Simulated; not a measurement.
Results of a calculation; reference values are marked as such.
The neodymium ion Nd4+, 56 electrons, occupied as [Xe] 4f2 (the NIST ground configuration). Level of theory: scalar-relativistic Kohn-Sham, PBE, spin-polarised, spherical densities, finite nucleus; open shells are filled with parallel spins first (spin-orbit coupling, left out, can overturn this in heavy ions); Fermi nuclear charge, rms radius 4.9123 fm (a radial shooting solver on a logarithmic mesh with Libxc functionals).

Normalised radial functions P(r) = r R(r), r in bohr:

r	4d down	4f up	4f down
0.002609	0.0001	0.0000	0.0000
0.00348	0.0002	0.0000	0.0000
0.004642	0.0004	0.0000	0.0000
0.006142	0.0010	0.0000	0.0000
0.008192	0.0021	0.0000	0.0000
0.01093	0.0046	0.0000	0.0000
0.01446	0.0096	0.0001	0.0001
0.01928	0.0204	0.0002	0.0002
0.02551	0.0411	0.0006	0.0006
0.03403	0.0814	0.0018	0.0018
0.04538	0.1536	0.0048	0.0047
0.06005	0.2672	0.0120	0.0119
0.08009	0.4328	0.0293	0.0292
0.1068	0.6214	0.0671	0.0668
0.1413	0.7497	0.1393	0.1386
0.1885	0.6922	0.2689	0.2676
0.2494	0.3355	0.4586	0.4563
0.3327	-0.3168	0.7012	0.6972
0.4437	-0.9970	0.9308	0.9252
0.5871	-1.3282	1.0547	1.0484
0.783	-1.1673	1.0159	1.0106
1.036	-0.7233	0.8346	0.8331
1.382	-0.3053	0.5769	0.5820
1.843	-0.0829	0.3253	0.3341
2.438	-0.0137	0.1446	0.1521
3.252	-0.0011	0.0448	0.0487
4.338	0.0000	0.0085	0.0096
5.739	0.0000	0.0009	0.0011

4d down: eigenvalue -166.67 eV, 1 radial node at r = 0.292 bohr, <r> = 0.698 bohr, 90 % of the charge inside 1.05 bohr. 4f up: eigenvalue -50.496 eV, 0 radial nodes, <r> = 0.896 bohr, 90 % of the charge inside 1.49 bohr. 4f down (empty): eigenvalue -48.881 eV, 0 radial nodes, <r> = 0.906 bohr, 90 % of the charge inside 1.51 bohr.

Cost: the run behind this took 0.19 s of wall time on one thread (processor not recorded).
